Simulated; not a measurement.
Species: C₃H₅O₂, charge 0, multiplicity 2. It need not be the lowest isomer of its formula. 
Coordinates optimised at B3LYP-D3(BJ)/def2-TZVP:
```
C
H 1 1.0991
H 1 1.0991 2 103.74
C 1 1.4798 2 112.06 3 121.08
H 4 1.0788 1 120.34 2 121.92
H 4 1.0797 5 119.82 1 180.00
C 1 1.5104 2 107.18 3 -113.20
O 7 1.2016 1 126.37 2 -124.58
O 7 1.3544 8 122.59 1 -180.00
H 9 0.9699 7 106.97 8 0.00
```
Charge 0, spin multiplicity 2.

Total electronic energies in hartree. Cores are frozen in the correlated levels unless marked. UHF or UKS for open shells. No spin-orbit coupling. Non-relativistic. CBS(X,Y): correlation extrapolated as X^-3; Hartree-Fock from the larger set. [CCSD(T)-MP2]/basis is that difference in the basis named.

```json
[
 {"level": "RI-HF/cc-pVTZ", "program": "unnamed code", "energy (Eh)": "-266.31786"},
 {"level": "PBE-D4/def2-TZVPD", "program": "unnamed code + dftd4", "energy (Eh)": "-267.53798"},
 {"level": "revPBE-D4/def2-TZVPD", "program": "unnamed code + dftd4", "energy (Eh)": "-267.78592"},
 {"level": "PBE0-D4/def2-TZVP", "program": "unnamed code + dftd4", "energy (Eh)": "-267.54558"},
 {"level": "r2SCAN0/def2-TZVPD", "program": "unnamed code", "energy (Eh)": "-267.66731"},
 {"level": "HSE06-D4/def2-TZVPD", "program": "unnamed code + dftd4", "energy (Eh)": "-267.53331"},
 {"level": "SCS-MP2/cc-pVTZ", "program": "unnamed code", "energy (Eh)": "-267.23826"},
 {"level": "CCSD(T)/STO-3G", "program": "unnamed code", "energy (Eh)": "-263.03587"},
 {"level": "RI-MP2/CBS(cc-pVTZ,cc-pVQZ)+[CCSD(T)-MP2]/cc-pVTZ", "program": "unnamed code", "energy (Eh)": "-267.4557"}
]
```

Totals of different functionals don't rank their quality; only differences between species are comparable.
